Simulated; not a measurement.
Species: C$_{3}$H$_{4}$S, SMILES `C=CC=S` with one electron removed (charge 1, multiplicity 2), formula C₃H₄S.

Task: How many basis functions does frozen-core CCSD(T)/def2-TZVPP // B3LYP-D3(BJ)/def2-TZVP use, how many core orbitals are frozen, and how many electrons are correlated?

Result: 191 basis functions and 8 frozen orbitals, which leaves 21 correlated electrons. Core time is of the order of minutes.
